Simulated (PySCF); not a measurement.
A mixed set of molecules.

All values: CAM-B3LYP/def2-SVPD (PySCF) at PBE0-D3(BJ)/def2-SVP geometries, gas phase, one conformer each. Core orbitals are frozen in the response; Δα² is half the sum of the squared differences of the principal polarisabilities. Atoms past krypton carry effective core potentials. The calculation is non-relativistic apart from the core potentials, for germanium too. Dipoles and anisotropies that the point group forbids are given as zero.

Task: Rank by HOMO energy, highest first.
A. `[H][Sn]([CH3])([CH3])[N]=C=O` (C3H7NOSn)
B. `CC(=S)S(=O)(=O)O` (C2H4O3S2)
C. `CCCC` (C4H10)
D. `CO[C@H]1C[CH2][GeH2]1` (C4H10GeO)
E. `[H][In]([H])([H])<-[P](F)(F)F` (F3H3InP)

Result: D (-8.02 eV), B (-8.82 eV), A (-9.19 eV), E (-9.57 eV), C (-10.39 eV).

Task: Rank by dipole moment, highest first.
A. `[CH3:1][CH2:2][CH2:3][CH3:4]` with C1–C2–C3–C4 180° (butane)
B. `[H][Sn]([CH3])([CH3])[N]=C=O` (SnHMe2(NCO))
C. `[CH3:1][CH2:2][PH:3][CH2:4][CH3:5]` with C1–C2–P3–C4 169°, C2–P3–C4–C5 -169°
D. `[CH3:1][O:2][C@H:3]1[CH2:4][CH2:5][GeH2:6]1` with C1–O2–C3–C4 -179°, O2–C3–C4–C5 91°, C3–C4–C5–Ge6 21°, C4–C5–Ge6–C3 -16°, O2–C3–Ge6–C5 -93°
E. `[CH3:1][C:2](=[S:3])[S:4](=[O:5])(=[O:6])[OH:7]` with C1–C2–S4–O5 36°, C2–S4–O7–H -97°
F. In(PF3)H3 (`[H][In]([H])([H])<-[P](F)(F)F`)

Result: B (4.82 D), E (3.53 D), C (1.35 D), D (0.86 D), F (0.30 D), A (0.00 D).

Task: Rank by polarisability anisotropy Δα, highest first.
A. In(PF3)H3, `[H][In]([H])([H])<-[P](F)(F)F`
B. `[CH3:1][O:2][C@H:3]1[CH2:4][CH2:5][GeH2:6]1` with C1–O2–C3–C4 -179°, O2–C3–C4–C5 91°, C3–C4–C5–Ge6 21°, C4–C5–Ge6–C3 -16°, O2–C3–Ge6–C5 -93°
C. `[C-]#[N+]c1ccccc1`
D. SnHMe2(NCO), `[H][Sn]([CH3])([CH3])[N]=C=O`
E. `[CH3:1][CH2:2][CH2:3][CH3:4]` with C1–C2–C3–C4 180°
F. `[CH3:1][C:2](=[S:3])[S:4](=[O:5])(=[O:6])[OH:7]` with C1–C2–S4–O5 36°, C2–S4–O7–H -97°

Result: C (9.28 Å³), F (4.20 Å³), D (3.55 Å³), B (2.40 Å³), E (1.62 Å³), A (1.04 Å³).

All values together:

```csv
SMILES,formula,μ (D),HOMO (eV),LUMO (eV),α (Å³),Δα (Å³),electrons,α per electron (Å³),ΔSCF removal energy (eV)
[H][In]([H])([H])<-[P](F)(F)F,F3H3InP,0.30,-9.57,-0.18,10.34,1.04,94,0.110,10.55
CCPCC,C4H11P,1.35,-7.95,1.29,11.63,4.12,50,0.233,–
CCCC,C4H10,0.00,-10.39,1.50,7.77,1.62,34,0.228,11.38
[H][Sn]([CH3])([CH3])[N]=C=O,C3H7NOSn,4.82,-9.19,0.58,12.58,3.55,90,0.140,9.98
[C-]#[N+]c1ccccc1,C7H5N,4.03,-8.79,-0.36,12.73,9.28,54,0.236,9.51
CC(=S)S(=O)(=O)O,C2H4O3S2,3.53,-8.82,-2.30,11.26,4.20,72,0.156,–
CO[C@H]1C[CH2][GeH2]1,C4H10GeO,0.86,-8.02,1.03,12.41,2.40,74,0.168,8.72
```

Conformers: `[CH3:1][CH2:2][PH:3][CH2:4][CH3:5]` with C1–C2–P3–C4 169°, C2–P3–C4–C5 -169°; `[CH3:1][CH2:2][CH2:3][CH3:4]` with C1–C2–C3–C4 180°; `[CH3:1][C:2](=[S:3])[S:4](=[O:5])(=[O:6])[OH:7]` with C1–C2–S4–O5 36°, C2–S4–O7–H -97°; `[CH3:1][O:2][C@H:3]1[CH2:4][CH2:5][GeH2:6]1` with C1–O2–C3–C4 -179°, O2–C3–C4–C5 91°, C3–C4–C5–Ge6 21°, C4–C5–Ge6–C3 -16°, O2–C3–Ge6–C5 -93°.

A dash marks a removal energy that wasn't run or isn't settled.

Task: By how much does the ΔSCF value exceed −ε(HOMO) over the species that have both?

Result: By 0.69 to 0.99 eV, 0.84 eV on average, over 5 species.

Cost: 7 timed runs behind this (TDDFT CAM-B3LYP/def2-SVPD; inputs of 8 to 16 atoms) needed 17 s to 2.9 min of wall time each (median 1.7 min), on one thread of AMD EPYC 9R45 or Arm Neoverse V1 (where recorded). Some hosts were shared with other jobs, which can slow a run.
